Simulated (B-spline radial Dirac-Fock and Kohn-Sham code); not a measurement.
# Satellites and hypersatellites of the K lines of Rf⁺

System: Rf⁺, configuration [Rn] 5f14 6d1 7s2 (predicted ground configuration).

Input of the calculation (task.json; shells as n, l, electrons):

```json
{"items": [{
  "Z": 104,
  "q": 1,
  "cfg": [[1, 0, 2], [2, 0, 2], [2, 1, 6], [3, 0, 2], [3, 1, 6], [3, 2, 10], [4, 0, 2], [4, 1, 6], [4, 2, 10], [4, 3, 14], [5, 0, 2], [5, 1, 6], [5, 2, 10], [5, 3, 14], [6, 0, 2], [6, 1, 6], [6, 2, 1], [7, 0, 2]],
  "A": 267,
  "rrms": 5.9532,
  "do": ["binding", "quiet", "double"]
}]}
```

Launch: `python xray_run.py task.json out`

Method: Dirac-Fock (average of configuration) total-energy differences with a finite nucleus, the Breit interaction including its frequency dependence, and self-energy and vacuum-polarisation corrections. Computed with a B-spline atomic structure program. Each two-hole energy is an average over J within one jj subconfiguration, not an observable level; in light atoms, where LS coupling holds, the j-resolved values are not observed lines, and for a K spectator the Kα1 hypersatellite is nearly forbidden. No correlation.

Lines without a spectator: Kα2 (K-L2) 126826.8 eV, Kα1 (K-L3) 133928.1 eV, Kβ3 (K-M2) 149068.4 eV, Kβ1 (K-M3) 150768.5 eV. Shifts in eV with one spectator hole (a dash: not computed, or left out as unreliable):

| spectator hole | Kα2 | Kα1 | Kβ3 | Kβ1 |
| --- | --- | --- | --- | --- |
| K (1s) | +1774.0 | +2078.3 | +2353.9 | +2428.0 |
| L2 (2p1/2) | +272.4 | +422.3 | – | +675.6 |
| L3 (2p3/2) | +118.0 | +161.2 | +351.9 | – |
| M2 (3p1/2) | – | +76.3 | +118.3 | +143.6 |
| M3 (3p3/2) | +21.65 | – | +69.5 | +76.2 |
| M4 (3d3/2) | +5.15 | +4.65 | – | – |
| M5 (3d5/2) | -1.35 | +5.76 | – | – |
